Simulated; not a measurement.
Computed with an electronic-structure code on PBE0-D4/def2-TZVP structures; ΔE is electronic, products minus reactants. CBS: MP2 limit from def2 TZ/QZ plus the TZ coupled-cluster correction, frozen cores. DFT in def2-TZVPP. B3LYP here is the variant with VWN-RPA as its local correlation; programs differ in this. Each species was taken in one conformer, which may not be the lowest.

Consider the cleavage of the Si–Si bond: `N[SiH]([AlH2])[SiH3]` + `C=C[Si](N)(O)Cl` → `C=C[Si](N)(Cl)O[SiH3]` + `N[SiH2][AlH2]`.

(1) Is it downhill or uphill in electronic energy at CCSD(T)/CBS, and by how much? (An estimate is asked.)

(2) What do these levels give: PBE, r2SCAN, B3LYP, HF/def2-TZVPP, SCS-MP2/def2-TZVPP, MP2/CBS(def2)? (Estimate.)

Largest T1 diagnostic among the species: 0.013.

Answers

(1) The calculation gave: Downhill: ΔE = -1.12 eV.

(2) The calculation gave: PBE -0.80, r2SCAN -1.01, B3LYP -1.12, HF/def2-TZVPP -1.45, SCS-MP2/def2-TZVPP -1.25, MP2/CBS(def2) -1.20 eV.

In def2-TZVPP, CCSD(T) changes the Hartree–Fock value by +0.33 eV (the triples alone add +0.05 eV) and MP2 changes it by +0.25 eV. From PBE to PBE0 (25 % exact exchange), in def2-TZVPP and without D4, ΔE moves by −0.11 eV.

Wall-clock times of runs on species here (9 to 15 atoms): PBE0-D4/def2-TZVPP single point (4 runs), 2.2 to 6 s each on 2 to 4 threads, plus one NVIDIA H100 GPU for 2 of the runs; PBE0-D4/def2-TZVP vibrational analysis, 69 s on 2 threads. They ran on various AMD EPYC and Arm Neoverse processors. The hosts and some GPUs were shared, and the program was a development build.
